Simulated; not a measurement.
Starting geometry of a relaxation: [Ge5]+, start arrangement: linear chain.

```xyz
5

Ge     0.0000     0.0000    -4.9645
Ge     0.0000     0.0000    -2.4823
Ge     0.0000     0.0000     0.0000
Ge     0.0000     0.0000     2.4823
Ge     0.0000     0.0000     4.9645
```
Charge +1, spin multiplicity 2.

What does the optimisation end at, by PBE0-D3(BJ)/def2-TZVP, unrestricted as run?

After 5 energy evaluations the energy has fallen by 0.80 eV and the network of the start is kept, and the end is a linear chain Ge–Ge–Ge–Ge–Ge. The end point (D∞h): saddle of order 2 or more (82i, 70i, 27i, 21i cm⁻¹; values under 40i may be noise). The lowest imaginary mode moves mainly Ge3, Ge2, Ge4. The symmetry of the start probably held the run here.
Followed downhill from there, the structure relaxes by a further 3.20 eV and now the atoms rearrange to a network that is planar, 7 bonds (2 Ge with 2 neighbours, 2 Ge with 3 neighbours, 1 Ge with 4 neighbours). Newly counted as bonds: Ge1–Ge3 (4.55 → 2.46 Å), Ge2–Ge4 (4.48 → 2.53 Å), Ge2–Ge5 (6.79 → 2.55 Å). The end point (C2v): minimum.

Final geometry:
```xyz
5

Ge     0.0000     0.1585    -2.6568
Ge     0.0000     0.9407    -0.2297
Ge     0.0000    -1.5144    -0.8549
Ge     0.0000    -0.9498     1.4564
Ge     0.0000     1.3650     2.2851
```

Another start of this set ends 0.44 eV lower at this level (three-dimensional, 6 bonds (3 Ge with 2 neighbours, 2 Ge with 3 neighbours); C2v). At the end point <S²> = 0.78. The multiplicity was held at 2; other spin states were not compared, and one may lie lower. At the first point: This linear structure has bending modes that are not degenerate, as happens for one component of a Π or Δ state; one real determinant describes such a state only in part. At the first point: <S²> is 1.40 against 0.75 for a pure state, so the energy is that of a mixture of spin states. Bonds are judged by distance (1.2 times the sum of covalent radii, 1.32 for bridging hydrogen, 1.5 where pieces are held stiffly; atoms across a flat four-ring of two O, N, S or halogen bridges, and doubly bridged s-block atoms, are not joined).
